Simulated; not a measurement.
A set of 12 reactions (ligand exchange), with CCSD(T)/CBS values in kJ/mol:

```
                                                                  reaction      ΔE
                            `F[SiH]([SiH3])Cl` + HI → `F[SiH](Cl)I` + SiH₄   -90.9
                       `C[SiH2][SiH](C)F` + H–F → `C[SiH](F)[SiH2]F` + CH₄  -124.2
             `[CH3][GeH]([Cl])[SeH]` + HCl → `[CH3][GeH]([Cl])[Cl]` + H₂Se   -13.5
                            `C=C(F)B[SiH3]` + CH₃OH → `COB[SiH3]` + `C=CF`  -117.7
                             `C[S][Zn][OH]` + CH₃SH → `C[S][Zn][S]C` + H₂O   -48.3
                `C=[N][AlH][SiH2]Br` + `BO` → `BO[SiH2]Br` + `C=[N][AlH2]`   -79.1
           `BCB(C)F` + `O[SiH2][GeH2][F]` → `BO[SiH2][GeH2][F]` + `CB(C)F`  -118.9
          `FC([SiH3])[O][GaH][Br]` + HCl → `[Cl][GaH][Br]` + `OC(F)[SiH3]`   -49.4
                       `BS[SiH](C)Cl` + `BNCC` → `BN(B)CC` + `C[SiH](S)Cl`    -7.6
              `C[O][Ga]([F])[F]` + `N=C=O` → `O=C=[N][Ga]([F])[F]` + CH₃OH   -21.9
                    `[NH2][Al]([F])[F]` + HCl → `[NH2][Al]([F])[Cl]` + H–F    19.0
`N[Si@H](Cl)O[Si@@H](N)O` + `O[SiH3]` → `N[SiH](Cl)O[SiH3]` + `N[SiH](O)O`     0.9
```

Gas-phase electronic energies from the program, PBE0-D4/def2-TZVP geometries. CCSD(T)/CBS adds triple-zeta CCSD(T) − MP2 to the extrapolated MP2 energy (def2 sets, frozen cores). This one scheme is used for every species. Functionals use def2-TZVPP. B3LYP here is the variant with VWN-RPA as its local correlation; programs differ in this. def2 core potentials past Kr. For Br, Ga, Ge, I, Se outer-core shells are correlated without core-valence functions, which leaves a few kJ/mol of doubt a bond. Scalar relativity is left out up to krypton. Each species was taken in one conformer, which may not be the lowest. Close contacts that the SMILES don't draw, and that count in the energies: Ga···F 2.17 Å in `FC([SiH3])[O][GaH][Br]`.

(1) Give the mean, mean absolute and largest difference (level minus CCSD(T)/CBS, kJ/mol) for: r2SCAN-D4, PBE0-D4, B3LYP-D4, ωB97X-V, B2PLYP, PBE, PBE0, B3LYP, HF/def2-TZVPP, CCSD(T)/def2-TZVPP, HF/def2-QZVPP, HF/CBS(def2), MP2/CBS(def2), CCSD/CBS(def2). (Best estimate.)

The largest T1 diagnostic in the set is 0.018, for `N=C=O` (customary mark 0.02).

CCSD(T)/CBS is a level of theory with its own doubt, and the functionals carry their triple-zeta basis error, so these figures describe this set and don't rank the functionals.

Results:

(1) Computed: 
```tsv
level	mean	mean absolute	largest
r2SCAN-D4	1.7	3.4	7.5
PBE0-D4	2.4	6.0	18.8
B3LYP-D4	-0.1	3.6	-8.0
ωB97X-V	0.0	2.8	6.7
B2PLYP	-1.6	4.9	-11.2
PBE	4.8	7.6	25.6
PBE0	1.3	5.8	17.2
B3LYP	-1.8	6.7	-15.0
HF/def2-TZVPP	-11.6	12.7	-27.5
CCSD(T)/def2-TZVPP	1.1	2.5	6.6
HF/def2-QZVPP	-11.9	13.8	-29.4
HF/CBS(def2)	-11.9	13.9	-29.7
MP2/CBS(def2)	-2.2	2.8	-14.8
CCSD/CBS(def2)	-1.6	2.0	-5.2
```

Wall times of runs on species here (2 to 14 atoms): PBE0-D4/def2-TZVPP single point (44 runs), 0.15 to 8.5 s each on 2 to 4 threads, plus one NVIDIA H100 GPU for 4 of the runs; wB97X-V/def2-TZVPP single point (44 runs), 0.4 to 15 s each on 2 to 4 threads, plus one NVIDIA H100 GPU for 4 of the runs; MP2/def2-QZVPP single point (30 runs), 4.3 to 46 s each on 2 to 4 threads, plus one NVIDIA H100 GPU for 3 of the runs; PBE0-D4/def2-TZVP vibrational analysis (39 runs), 0.8 s to 5.2 min each on 2 to 4 threads, plus one NVIDIA H100 GPU for 3 of the runs. They ran on various AMD EPYC, Arm Neoverse and Intel Xeon processors (where recorded). Some hosts and some GPUs were shared, and the program was a development build.
